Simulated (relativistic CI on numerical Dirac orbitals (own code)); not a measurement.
**O2+: calculation against measurement**

Calculated at this level of theory: Dirac-Coulomb-Breit CI, orbitals from a KLI potential per configuration, model QED (radiative potential, 1s self-energy scaled to tabulated hydrogen-like ionisation energies), valence Slater integrals scaled by 0.85, P86 correlation energy added to each configuration (own radial code, finite nucleus).

CI space (outside the closed core 1s2): 2s²2p², 2s2p³, 2p⁴, 2s²2p3s, 2s²2p3p, 2s²2p3d, 2s²2p4s, 2s²2p4p, 2s²2p4d, 2s²2p4f, 2p³3s, 2s2p²3s, 2s²3s², 2p³3p, 2s²3s3p, 2s2p²3p. Levels of other configurations are missing.

| Configuration | Term (tabulated) | J | Measured (cm⁻¹) | Computed | Error | Purity (%) |
| --- | --- | --- | --- | --- | --- | --- |
| 2s²2p² | 3P | 0 | 0.0 | 0 | 0 | 99 |
| 2s²2p² | 3P | 1 | 113.2 | 111 | -2 | 99 |
| 2s²2p² | 1D | 2 | 20273.3 | 19690 | -584 | 99 |
| 2s²2p² | 1S | 0 | 43185.7 | 36758 | -6428 | 95 |
| 2s2p³ | 5S° | 2 | 60324.8 | 61692 | 1367 | 100 |
| 2s2p³ | 1D° | 2 | 187054.0 | 189962 | 2908 | 99 |
| 2s2p³ | 3S° | 1 | 197087.7 | 196628 | -460 | 100 |
| 2s2p³ | 1P° | 1 | 210461.8 | 208594 | -1868 | 98 |
| 2s²2p3s | 3P° | 0 | 267258.7 | 264381 | -2877 | 96 |
| 2s²2p3s | 3P° | 1 | 267377.1 | 264498 | -2879 | 96 |
| 2s²2p3s | 3P° | 2 | 267634.0 | 264753 | -2881 | 96 |
| 2s²2p3s | 1P° | 1 | 273081.3 | 269722 | -3360 | 95 |
| 2p⁴ | 3P | 2 | 283759.7 | 296345 | 12586 | 97 |
| 2p⁴ | 3P | 1 | 283977.4 | 296562 | 12585 | 97 |
| 2p⁴ | 3P | 0 | 284071.9 | 296655 | 12584 | 97 |
| 2s²2p3p | 1P | 1 | 290958.2 | 290225 | -733 | 96 |
| 2s²2p3p | 3D | 1 | 293866.5 | 292578 | -1289 | 96 |
| 2s²2p3p | 3D | 2 | 294002.9 | 292712 | -1291 | 96 |
| 2s²2p3p | 3D | 3 | 294223.1 | 292931 | -1292 | 96 |
| 2s²2p3p | 3S | 1 | 297558.7 | 295420 | -2138 | 96 |
| 2p⁴ | 1D | 2 | 298294.0 | 315521 | 17227 | 98 |
| 2s²2p3p | 3P | 1 | 300312.0 | 298608 | -1704 | 93 |
| 2s²2p3p | 3P | 2 | 300442.5 | 298740 | -1702 | 93 |
| 2s²2p3p | 1D | 2 | 306586.1 | 304575 | -2012 | 96 |
| 2s²2p3p | 1S | 0 | 313802.8 | 311176 | -2627 | 95 |
| 2s²2p3d | 1D° | 2 | 324735.7 | 331279 | 6543 | 73 |
| 2s²2p3d | 1F° | 3 | 331821.4 | 338840 | 7019 | 98 |
| 2s²2p3d | 1P° | 1 | 332778.9 | 339511 | 6733 | 98 |
| 2p⁴ | 1S | 0 | 343306.3 | 353253 | 9947 | 94 |
| 2s²2p4s | 1P° | 1 | 358668.9 | 365310 | 6641 | 98 |
| 2s2p²3p | 3S° † | 1 | 363263.4 | 363394 | 130 | 97 |
| 2s²2p4p | 1P | 1 | 365726.8 | 372927 | 7200 | 89 |
| 2s²2p4p | 3S | 1 | 367953.9 | 374823 | 6869 | 99 |

Measured levels from Moore, Selected Tables of Atomic Spectra, NSRDS-NBS 3, section 11; pairs were made by configuration, J and term (by the parent term or in order of energy where a name repeats, and in order of energy where the table uses no LS term). Purity is the weight of the leading LS term in the computed level. The table was read from a scan. J values that the scan had lost were assigned by a fit.

Mean error of the excited levels by configuration (cm⁻¹): 2s²2p² -2338; 2s2p³ 487; 2s²2p3s -2999; 2p⁴ 12986; 2s²2p3p -1643; 2s²2p3d 6765; 2s²2p4s 6641; 2s2p²3p 130 †; 2s²2p4p 7035. Over the 32 excited levels shown the mean absolute error is 4577 cm⁻¹ and the largest 17227, and the median relative error of those above 1,000 cm⁻¹ is 1.2 %. Of these pairs 1 is doubtful; for the other 31 the mean difference is 4720 cm⁻¹ and the largest 17227. Even a pair in which no doubt was found can be wrongly paired or wrongly tabulated, most likely where its miss stands apart from the others of its configuration.

† marks a pair whose pairing or tabulated value may be wrong. The reasons (energies in cm⁻¹) are:
- 2s2p²3p 3S°, J = 1 at 363263.4: the name repeats in the configuration.

Run time: the calculation behind this took 0.81 s of wall time on one thread (processor not recorded).
